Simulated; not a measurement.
Species: Fl. Configuration: [Rn] 5f14 6d10 7s2 7p1 6f1 (a chosen configuration; the ground configuration is not known). Method: scalar-relativistic Kohn-Sham, LDA (Slater exchange, Perdew-Wang correlation), spin-polarised, spherical densities, finite nucleus; open shells are filled with parallel spins first (spin-orbit coupling, left out, can overturn this in heavy ions); Fermi nuclear charge, rms radius 6.1 fm (estimated from 0.836 A^(1/3) + 0.57 fm); computed with a radial shooting solver on a logarithmic mesh with Libxc functionals.

Local quantities along the radius. ELF = 1/(1 + alpha^2) is the electron localisation function; alpha = (tau - tau_W)/tau_unif compares the Pauli kinetic energy density with that of the uniform gas (summed over spins); -r V(r) is the screened charge that the Kohn-Sham potential of spin up presents (atomic units); 4 pi r^2 rho is in e/bohr; r v_xc is r times the local exchange-correlation potential of spin up (hartree bohr). tau is taken from the large components.

| r (bohr) | ELF | alpha | -r V(r) | 4 pi r^2 rho | r v_xc |
|---|---|---|---|---|---|
| 0.001122 | 1.000 | 0.01972 | 112.9 | 84.41 | -0.1934 |
| 0.001622 | 0.999 | 0.02938 | 112.5 | 114.0 | -0.2417 |
| 0.002362 | 0.998 | 0.04858 | 111.8 | 146.1 | -0.2976 |
| 0.003413 | 0.992 | 0.09008 | 110.8 | 172.2 | -0.3555 |
| 0.004971 | 0.962 | 0.1987 | 109.4 | 182.8 | -0.4113 |
| 0.007239 | 0.795 | 0.5082 | 107.6 | 171.5 | -0.4567 |
| 0.01046 | 0.425 | 1.164 | 105.2 | 152.7 | -0.4972 |
| 0.01523 | 0.369 | 1.308 | 101.8 | 162.4 | -0.5756 |
| 0.02201 | 0.659 | 0.7195 | 97.56 | 213.2 | -0.7131 |
| 0.03206 | 0.740 | 0.5931 | 91.94 | 239.4 | -0.8410 |
| 0.04669 | 0.418 | 1.181 | 84.91 | 197.4 | -0.8958 |
| 0.06746 | 0.480 | 1.040 | 76.55 | 210.4 | -1.036 |
| 0.09825 | 0.681 | 0.6842 | 66.59 | 233.4 | -1.218 |
| 0.142 | 0.343 | 1.383 | 55.81 | 166.4 | -1.235 |
| 0.2068 | 0.668 | 0.7043 | 44.30 | 188.3 | -1.463 |
| 0.3011 | 0.443 | 1.121 | 33.37 | 110.1 | -1.397 |
| 0.4351 | 0.515 | 0.9714 | 23.70 | 79.18 | -1.427 |
| 0.6337 | 0.569 | 0.8710 | 15.22 | 61.04 | -1.497 |
| 0.9156 | 0.453 | 1.099 | 9.178 | 30.28 | -1.364 |
| 1.333 | 0.567 | 0.8733 | 5.161 | 16.13 | -1.279 |
| 1.942 | 0.489 | 1.022 | 2.941 | 6.342 | -1.109 |
| 2.806 | 0.348 | 1.370 | 1.924 | 1.699 | -0.8835 |
| 4.087 | 0.182 | 2.119 | 1.383 | 0.2932 | -0.6223 |
| 5.905 | 0.006 | 13.26 | 0.9882 | 0.03639 | -0.3793 |
| 8.6 | 0.002 | 23.68 | 0.8170 | 0.02340 | -0.3813 |
| 12.53 | 0.015 | 8.136 | 0.8304 | 0.06535 | -0.6052 |
| 18.1 | 0.027 | 5.993 | 0.7724 | 0.07149 | -0.7147 |
| 26.36 | 0.005 | 14.86 | 0.4818 | 0.01257 | -0.4783 |
| 38.08 | 0.000 | 173.7 | 0.1522 | 0.0002177 | -0.1522 |

On this mesh the ELF has minima near r = 0.013, 0.056, 0.14, 0.36, 0.76 bohr, which separate the shells, and maxima near 0.027 (0.75), 0.098 (0.68), 0.25 (0.68), 0.52 (0.65), 1.3 (0.57).

The run behind this took 0.54 s of wall time on one thread (processor not recorded).
